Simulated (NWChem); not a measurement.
```json
[
 {"": "A", "SMILES": "[OH2]->[Au][I]", "formula": "AuH2OI", "geometry optimised at": "PBE0/def2-SVP"},
 {"": "B", "SMILES": "C[Te]F", "formula": "CH3FTe", "geometry optimised at": "PBE0/def2-SVP"},
 {"": "C", "SMILES": "[AuH]<-[OH2]", "formula": "AuH3O", "geometry optimised at": "PBE0/def2-SVP"},
 {"": "D", "SMILES": "[OH2]->[Au][Cl]", "formula": "AuH2OCl", "geometry optimised at": "PBE0/def2-SVP"}
]
```

Q: Rank by lowest singlet excitation energy, lowest first, as NWChem gives it at PBE0/def2-SVPD, TDA; def2 core potentials past Kr.

A: B (2.47 eV), A (3.52 eV), D (4.20 eV), C (4.81 eV)
